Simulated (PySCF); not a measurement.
# One molecule, a ladder of functionals, a line

Molecule: `[Br][GaH-]1[Cl+][GaH2-][Cl+]1`, BrCl2Ga2H3.

Molfile (atoms numbered from 1):
```
BrCl2Ga2H3
     RDKit          3D

  8  8  0  0  0  0  0  0  0  0999 V2000
    3.0284    0.7807    0.5399 Br  0  0  0  0  0  0  0  0  0  0  0  0
    1.4534   -0.6994   -0.1895 Ga  0  0  0  0  0  4  0  0  0  0  0  0
   -0.2130   -0.7755    1.4566 Cl  0  0  0  0  0  0  0  0  0  0  0  0
   -1.6342    0.5934    0.1188 Ga  0  0  0  0  0  4  0  0  0  0  0  0
    0.0304    0.5282   -1.5907 Cl  0  0  0  0  0  0  0  0  0  0  0  0
    1.7252   -2.1158   -0.7516 H   0  0  0  0  0  0  0  0  0  0  0  0
   -1.5606    2.0159    0.7314 H   0  0  0  0  0  0  0  0  0  0  0  0
   -2.7712   -0.3451   -0.3659 H   0  0  0  0  0  0  0  0  0  0  0  0
  1  2  1  0
  2  3  1  0
  3  4  1  0
  4  5  1  0
  5  2  1  0
  2  6  1  0
  4  7  1  0
  4  8  1  0
M  CHG  4   2  -1   3   1   4  -1   5   1
M  END
```

GIAO shieldings (ppm, equivalent atoms averaged) in PySCF on the PBE0-D3(BJ)/def2-SVP geometry, basis pcSseg-1, gas phase, non-relativistic:

| functional | exact exchange (%) | σ(Br1) | σ(Ga2) | σ(Ga4) | σ(Cl3/Cl5) |
| --- | --- | --- | --- | --- | --- |
| BLYP | 0 | 2329.2 | 1364.2 | 1386.9 | 815.1 |
| BP86 | 0 | 2357.5 | 1367.1 | 1384.6 | 825.0 |
| PBE | 0 | 2370.8 | 1375.9 | 1393.4 | 830.7 |
| B3LYP | 20 | 2443.1 | 1423.8 | 1444.0 | 854.5 |
| PBE0 | 25 | 2504.4 | 1451.3 | 1466.6 | 876.6 |
| mPW1PW91 | 25 | 2501.6 | 1447.8 | 1463.0 | 874.6 |
| HF | 100 | 2762.0 | 1654.6 | 1668.4 | 972.3 |

**Question.** Fit each shielding as a line in the percentage of exact exchange.

**Answer.** σ(Br1) = 2367.4 + 4.10 x (rms 24.0 ppm); σ(Ga2) = 1371.3 + 2.86 x (rms 5.6 ppm); σ(Ga4) = 1390.1 + 2.80 x (rms 4.0 ppm); σ(Cl3/Cl5) = 827.9 + 1.49 x (rms 7.9 ppm). The functionals also differ in their semilocal parts, which the line can't hold; Hartree–Fock has no correlation at all.

**Question.** What does the line predict for BHandHLYP (50 %), and what does the run give?

**Answer.** σ(Br1): 2572.4 predicted, 2580.5 computed; σ(Ga2): 1514.3 predicted, 1512.8 computed; σ(Ga4): 1530.1 predicted, 1529.7 computed; σ(Cl3/Cl5): 902.4 predicted, 904.3 computed ppm.

Cost: 8 timed runs behind this (inputs of 8 atoms) needed 40 to 57 s of wall time each (median 53 s), on one thread of Arm Neoverse N1. Of these: HF/pcSseg-1 NMR shielding, 40 s; BHandHLYP/pcSseg-1 NMR shielding, 51 s; B3LYP/pcSseg-1 NMR shielding, 53 s; PBE0/pcSseg-1 NMR shielding, 53 s; PBE/pcSseg-1 NMR shielding, 57 s; BLYP/pcSseg-1 NMR shielding, 57 s. The times give a sense of scale, and aren't a controlled comparison. The hosts were shared with other jobs.
